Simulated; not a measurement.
Two structures of CH$_{5}$BBrN, singlet, reached by relaxing down either side of one saddle point (PBE0-D4/def2-TZVP). Energies are electronic, without zero-point energy. Basis: def2-TZVPP and def2-QZVPP; cores frozen in the correlated methods. Filled d shells of the heavier atoms are correlated. The def2 sets are not built for correlating such inner shells, so the correlated values are less sure here. Extrapolation: Hartree–Fock as exp(−7.88 √X), correlation as X^−2.97. First:

```xyz
9
angstrom
B -0.7554 -1.0506 0.2919
Br -0.9405 -2.9114 -0.2021
N 0.2269 -0.2861 -0.2998
C 0.4865 1.1110 -0.0348
H 0.8362 -0.7096 -0.9835
H -1.5013 -0.6016 1.1042
H -0.2202 1.4711 0.7122
H 1.4991 1.2613 0.3502
H 0.3687 1.7158 -0.9383
```

Second:

```xyz
9
angstrom
B -1.3178 -0.3903 1.0118
Br 0.7303 -2.4435 -1.4860
N -0.4239 0.2634 0.4608
C 0.5587 1.0963 -0.1045
H 0.1160 -1.4744 -0.6167
H -2.1557 -1.0332 1.5176
H 0.5028 2.1016 0.3212
H 1.5616 0.7027 0.0831
H 0.4281 1.1774 -1.1873
```

**Question.** Which bonds change from the first to the second?

**Answer.** CH₅BBrN ([CH3][NH][BH][Br]) → CH₄BN ([BH][N][CH3]) + HBr; bonds formed: Br2–H5; bonds broken: B1–Br2, N3–H5.

**Question.** Give the saddle point's structure and its height above each. (An estimate is asked for; the value comes from the calculation.)

**Answer.** The calculation gives: 65.06 kcal/mol above the first and 17.80 kcal/mol above the second (CCSD(T) at an estimated basis limit (MP2 extrapolated from triple and quadruple zeta, plus CCSD(T) − MP2 in triple zeta)).
```
9
angstrom
B -1.0576 -0.6823 0.6859
Br -0.0358 -2.7452 -0.9353
N -0.1361 -0.0043 0.1176
C 0.5986 1.1993 -0.1018
H 0.1639 -1.0970 -0.5299
H -1.9281 -1.2162 1.2603
H 0.2166 2.0099 0.5200
H 1.6529 1.0409 0.1336
H 0.5258 1.4948 -1.1504
```

No T1 diagnostic of these runs exceeds 0.013.

Labels in which every atom is bracketed show which atoms are joined, not bond orders.

For scale, one of the runs: CCSD(T)/def2-TZVPP, 211 basis functions, launched by `dft run in.yaml --threads 4 --pin off --events-out ev --progress --plain --max-ram 9574MiB`. Time: 110 s of wall clock on 4 CPU threads of an Arm Neoverse V1; the host was shared. Peak host memory: 3.1 GiB.
